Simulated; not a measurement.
Reactions of Cl₂H₂OSn, SMILES `[OH][SnH]([Cl])[Cl]`.

Gas-phase electronic energies from the program, PBE0-D4/def2-TZVP geometries. CCSD(T)/CBS adds triple-zeta CCSD(T) − MP2 to the extrapolated MP2 energy (def2 sets, frozen cores). This one scheme is used for every species, atoms too. DFT in def2-TZVPP. Open shells (•) are unrestricted, without spin–orbit coupling. Elements past krypton have def2 core potentials. Bonds to Br, In, Sb, Sn are less sure, by a few kJ/mol each and by 10 to 20 or more in all where they break to atoms, as the def2 sets lack core-valence functions. Scalar relativity is left out up to krypton. Each species was taken in one conformer, which may not be the lowest.

| reaction | ωB97X-V (eV) | ωB97M-V (eV) | PBE-D4 (eV) | B2PLYP (eV) | CCSD(T)/CBS(def2) (eV) |
| --- | --- | --- | --- | --- | --- |
| `[OH][SnH]([Cl])[Cl]` + `CC[Si]N` → `[NH2][SnH]([OH])[Cl]` + `CC[Si]Cl` | 0.69 | 0.67 | 0.65 | 0.68 | 0.66 |
| `[OH][SnH]([Cl])[Cl]` + `[CH3][In]([Cl])[Br]` → `[OH][SnH]([Cl])[Br]` + `[CH3][In]([Cl])[Cl]` | 0.05 | 0.05 | 0.04 | 0.05 | 0.05 |
| `[OH][SnH]([Cl])[Cl]` → H• + `[OH][Sn]([Cl])[Cl]`• | 3.29 | 3.22 | 2.90 | 3.12 | 3.35 |
| `[OH][SnH]([Cl])[Cl]` + `CO[SiH](N)[SiH3]` → `C[O][Sn]([OH])([Cl])[Cl]` + `N[SiH2][SiH3]` | 0.95 | 1.00 | 0.90 | 0.93 | 0.89 |
| `[OH][SnH]([Cl])[Cl]` → HCl + `[OH][Sn][Cl]` | 0.66 | 0.56 | 0.37 | 0.36 | 0.56 |
| `[OH][SnH]([Cl])[Cl]` + H₂S → `[SH][SnH]([Cl])[Cl]` + H₂O | -0.31 | -0.35 | -0.39 | -0.31 | -0.38 |
| `[OH][SnH]([Cl])[Cl]` + HBr → `[OH][SnH]([Cl])[Br]` + HCl | -0.12 | -0.13 | -0.14 | -0.13 | -0.16 |
| `[OH][SnH]([Cl])[Cl]` + NH₃ → `[NH2][SnH]([OH])[Cl]` + HCl | 0.89 | 0.90 | 0.90 | 0.89 | 0.88 |
| `[OH][SnH]([Cl])[Cl]` + `F[SiH2][SbH2]` → `[OH][SnH]([Cl])[SiH2]F` + `[Cl][SbH2]` | 0.43 | 0.44 | 0.38 | 0.43 | 0.46 |
| `[OH][SnH]([Cl])[Cl]` + HCl → `[Cl][SnH]([Cl])[Cl]` + H₂O | -0.59 | -0.61 | -0.60 | -0.58 | -0.62 |

Largest T1 diagnostic: 0.017, for `[OH][Sn]([Cl])[Cl]`•.

Wall-clock times of runs on species here (2 to 14 atoms): PBE-D4/def2-TZVPP single point (22 runs), 0.2 to 8 s each on 2 to 4 threads, plus one NVIDIA H100 GPU for 2 of the runs; PBE0-D4/def2-TZVP vibrational analysis (17 runs), 0.8 s to 4.2 min each on 2 to 4 threads, plus one NVIDIA H100 GPU for one of the runs. They ran on various AMD EPYC and Arm Neoverse processors (where recorded). Some hosts and some GPUs were shared, and the program was a development build.
